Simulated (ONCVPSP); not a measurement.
# Ag (Z = 47) ONCV: all-electron and pseudo phase curves

| Quantity | Value |
| --- | --- |
| Element | silver |
| Generator | ONCVPSP 4.0.1 |
| Type | optimised norm-conserving Vanderbilt (ONCV) |
| Functional | PBEsol |
| Relativity | scalar-relativistic |
| Frozen core | [Ar] 3d10 4s2 |
| Valence charge | 17 |
| Reference configuration | 4p6 4d10 5s1 |
| Partial waves | 5s: rc 1.95 bohr, ncon 4, nbas 8, qcut 3.1 1/bohr, 2 projectors, debl 1.8 Ha; 4p: rc 1.70 bohr, ncon 4, nbas 8, qcut 10.3 1/bohr, 2 projectors, debl 1.3 Ha; 4d: rc 1.80 bohr, ncon 4, nbas 9, qcut 7.8 1/bohr, 2 projectors, debl 2.1 Ha |
| Local potential | polynomial inside 1.40 bohr (lpopt 5, dvloc0 4 Ha) |
| Core correction | none |

In the p channel the program set the typed energies aside and used -2.150, 0.250 Ha.

The phase is arctan(r·R′/R) of the radial function R(r), unwrapped; energies in Ha, scanned from -4 to 5 Ha. A pole is an energy at which the radial function vanishes at the test radius. The pseudo phase is shifted by a multiple of π to meet the all-electron one at the reference energy, and phase errors are pseudo minus all-electron; the curves can meet again beyond the range given. Levels narrower than the energy grid can be missing from the lists of poles.

| channel | radius (bohr) | reference energy (Ha) | poles, all-electron | poles, pseudo | unbroken range about the reference energy with phases within 0.05 rad | phase error 1 Ha above the reference energy (rad) |
| --- | --- | --- | --- | --- | --- | --- |
| s | 1.98 | -0.16 | -3.43, 2.98 | 3.04 | -2.8 to 1.0 | -0.012 |
| p | 1.72 | -2.15 | -1.82 | -1.82 | the whole range | -0.000 |
| d | 1.83 | -0.27 | 0.33 | 0.33 | the whole range | +0.000 |

Note: no bound ghost flagged; GHOST(+) flagged for s at 27.6 eV.

Phases in the s channel:

```json
{"E (Ha)": "-3.98", "all-electron": "1.254", "pseudo": "-1.802"}
{"E (Ha)": "-3.50", "all-electron": "-1.344", "pseudo": "-1.824"}
{"E (Ha)": "-3.02", "all-electron": "-1.786", "pseudo": "-1.851"}
{"E (Ha)": "-2.54", "all-electron": "-1.855", "pseudo": "-1.889"}
{"E (Ha)": "-2.06", "all-electron": "-1.920", "pseudo": "-1.943"}
{"E (Ha)": "-1.58", "all-electron": "-2.012", "pseudo": "-2.029"}
{"E (Ha)": "-1.10", "all-electron": "-2.171", "pseudo": "-2.182"}
{"E (Ha)": "-0.62", "all-electron": "-2.507", "pseudo": "-2.512"}
{"E (Ha)": "-0.14", "all-electron": "-3.251", "pseudo": "-3.251"}
{"E (Ha)": "0.34", "all-electron": "-3.995", "pseudo": "-4.000"}
{"E (Ha)": "0.82", "all-electron": "-4.332", "pseudo": "-4.343"}
{"E (Ha)": "1.30", "all-electron": "-4.491", "pseudo": "-4.490"}
{"E (Ha)": "1.78", "all-electron": "-4.583", "pseudo": "-4.582"}
{"E (Ha)": "2.26", "all-electron": "-4.644", "pseudo": "-4.643"}
{"E (Ha)": "2.74", "all-electron": "-4.692", "pseudo": "-4.688"}
{"E (Ha)": "3.22", "all-electron": "-4.732", "pseudo": "-4.726"}
{"E (Ha)": "3.70", "all-electron": "-4.771", "pseudo": "-4.761"}
{"E (Ha)": "4.18", "all-electron": "-4.812", "pseudo": "-4.799"}
{"E (Ha)": "4.66", "all-electron": "-4.863", "pseudo": "-4.846"}
```

Cost: the ONCVPSP run behind this needed 4 s on one thread (processor not recorded).
